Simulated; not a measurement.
Reactions of C$_{2}$H$_{6}$BNOS (`CC(=N)SBO`).

Isolated molecules relaxed with PBE0-D4/def2-TZVP; ΔE leaves out vibrations. CCSD(T)/CBS adds triple-zeta CCSD(T) − MP2 to the extrapolated MP2 energy (def2 sets, frozen cores). This one scheme is used for every species, atoms too. Functionals use def2-TZVPP. B3LYP here is the variant with VWN-RPA as its local correlation; programs differ in this. No spin–orbit coupling; open shells (•) take unrestricted orbitals. Spin–orbit coupling would lower the free atoms: a little for B, C, O, S. def2 core potentials past Kr. For Se, Sn outer-core shells are correlated without core-valence functions, so the limit isn't a true one: a few kJ/mol of doubt a bond, and 10 to 20 or more in all where bonds break to atoms. Scalar relativity is left out up to krypton. Each species was taken in one conformer, which may not be the lowest. Close contacts that the SMILES don't draw, and that count in the energies: S···B 2.14 Å in `BCSBO`.

```json
{"reaction": "`CC(=N)SBO` → B• + 2 C• + 6 H• + N• + O• + S•", "PBE0-D4 (kcal/mol)": "1151.5", "B3LYP-D4 (kcal/mol)": "1145.8", "PBE-D4 (kcal/mol)": "1180.9"}
{"reaction": "`CC(=N)SBO` → `CNB(S)C=O`", "PBE0-D4 (kcal/mol)": "5.5", "B3LYP-D4 (kcal/mol)": "4.9", "PBE-D4 (kcal/mol)": "5.6"}
{"reaction": "`CC(=N)SBO` + H₂S → `OBS` + `CC(=N)S`", "PBE0-D4 (kcal/mol)": "-1.6", "B3LYP-D4 (kcal/mol)": "-1.5", "PBE-D4 (kcal/mol)": "-1.5"}
{"reaction": "`CC(=N)SBO` + `OBF` → `OBOBF` + `CC(=N)S`", "PBE0-D4 (kcal/mol)": "-8.9", "B3LYP-D4 (kcal/mol)": "-11.3", "PBE-D4 (kcal/mol)": "-7.7"}
{"reaction": "`CC(=N)SBO` + `BCS` → `BCSBO` + `CC(=N)S`", "PBE0-D4 (kcal/mol)": "-10.7", "B3LYP-D4 (kcal/mol)": "-8.0", "PBE-D4 (kcal/mol)": "-12.0"}
{"reaction": "`CC(=N)SBO` + `C=N` → `C=NC(C)=N` + `OBS`", "PBE0-D4 (kcal/mol)": "-3.9", "B3LYP-D4 (kcal/mol)": "-3.9", "PBE-D4 (kcal/mol)": "-3.1"}
{"reaction": "`CC(=N)SBO` + `[OH][SnH3]` → `OB[O][SnH3]` + `CC(=N)S`", "PBE0-D4 (kcal/mol)": "-19.3", "B3LYP-D4 (kcal/mol)": "-21.3", "PBE-D4 (kcal/mol)": "-18.1"}
{"reaction": "`CC(=N)SBO` + H₂Se → `CC(=N)[SeH]` + `OBS`", "PBE0-D4 (kcal/mol)": "-0.9", "B3LYP-D4 (kcal/mol)": "-1.3", "PBE-D4 (kcal/mol)": "-1.1"}
{"reaction": "`CC(=N)SBO` + H₂ → `BO` + `CC(=N)S`", "PBE0-D4 (kcal/mol)": "12.6", "B3LYP-D4 (kcal/mol)": "11.4", "PBE-D4 (kcal/mol)": "13.9"}
{"reaction": "`CC(=N)SBO` + `CCO` → `OBCCO` + `CC(=N)S`", "PBE0-D4 (kcal/mol)": "16.1", "B3LYP-D4 (kcal/mol)": "15.9", "PBE-D4 (kcal/mol)": "16.6"}
```

Q: Give the CCSD(T)/CBS values in the same order. (Best estimate.)

A: The calculation gave: 1140.0, 6.4, -1.2, -10.3, -9.2, -3.2, -20.9, -1.2, 11.7, 15.6 kcal/mol.

Largest T1 diagnostic: 0.015, for `CNB(S)C=O`.

Wall times of runs on species here (2 to 12 atoms): PBE0-D4/def2-TZVPP single point (19 runs), 0.05 to 3.8 s each; PBE-D4/def2-TZVPP single point (19 runs), 0.1 to 3.1 s each; B3LYP-D4/def2-TZVPP single point (19 runs), 0.1 to 6.5 s each; PBE0-D4/def2-TZVP relaxation (19 runs), 0.15 to 80 s each; PBE0-D4/def2-TZVP vibrational analysis (13 runs), 0.15 to 84 s each; CCSD(T)/def2-TZVPP single point (19 runs), 0.1 s to 5.2 min each. They ran on 2 to 4 threads of various AMD EPYC, Arm Neoverse and Intel Xeon processors (where recorded). Some hosts were shared, so the times are rough. The program was a development build.
